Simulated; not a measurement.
Vertical singlet–triplet gap (eV) of eight boron compounds: PBE beside PBE0, computed with an electronic-structure code for isolated molecules in the bases named; differences from unrounded values. The eight are the first of their class met in an unordered collection, after screening for sound electronic states; none was chosen by its value. Functionals give these values as differences of separate SCF runs (ΔSCF), EOM-CCSD as a root; each molecule has one DFT geometry for both levels.

| molecule | basis | PBE0 | PBE | difference |
|---|---|---|---|---|
| C2H8BP, SMILES CB(C)P | def2-SVPD | 4.06 | ___ | ___ |
| B(H)2(OEt) (C2H7BO), SMILES BOCC | def2-SVPD | 5.68 | 5.36 | -0.32 |
| B(Cl)(OMe)(NH2) (CH5BClNO), SMILES NB(Cl)OC | def2-SVPD | 6.73 | 6.36 | -0.37 |
| B(CCH)3 (C6H3B), SMILES B(C#C)(C#C)C#C | def2-SVPD | 3.46 | 3.08 | -0.39 |
| B(H)(Me)2(PH3) (C2H10BP), SMILES CBC.P (of its parts, which are bonded in the computed structure), neutral, multiplicity 1 | def2-SVPD | 6.50 | 6.17 | -0.33 |
| B(F)(Me)(SMe) (C2H6BFS), SMILES CSB(C)F | def2-SVPD | 5.27 | ___ | ___ |
| B(H)(NCO)(OMe) (C2H4BNO2), SMILES COBN=C=O | def2-SVPD | 5.70 | ___ | ___ |
| C₂H₆BClS, SMILES CSB(C)Cl | def2-SVPD | 4.75 | 4.63 | -0.13 |

Complete the blanks. (The exact figures need the calculation; the answer reports its results.)


- B(F)(Me)(SMe) (C2H6BFS), SMILES CSB(C)F, PBE: 5.19
- B(F)(Me)(SMe) (C2H6BFS), SMILES CSB(C)F, difference: -0.08
- C2H8BP, SMILES CB(C)P, PBE: 3.94
- C2H8BP, SMILES CB(C)P, difference: -0.12
- B(H)(NCO)(OMe) (C2H4BNO2), SMILES COBN=C=O, PBE: 5.26
- B(H)(NCO)(OMe) (C2H4BNO2), SMILES COBN=C=O, difference: -0.44

PBE lies below PBE0 in 8 and above it in 0 of the eight; the mean signed difference is -0.27 and the largest -0.44 eV.
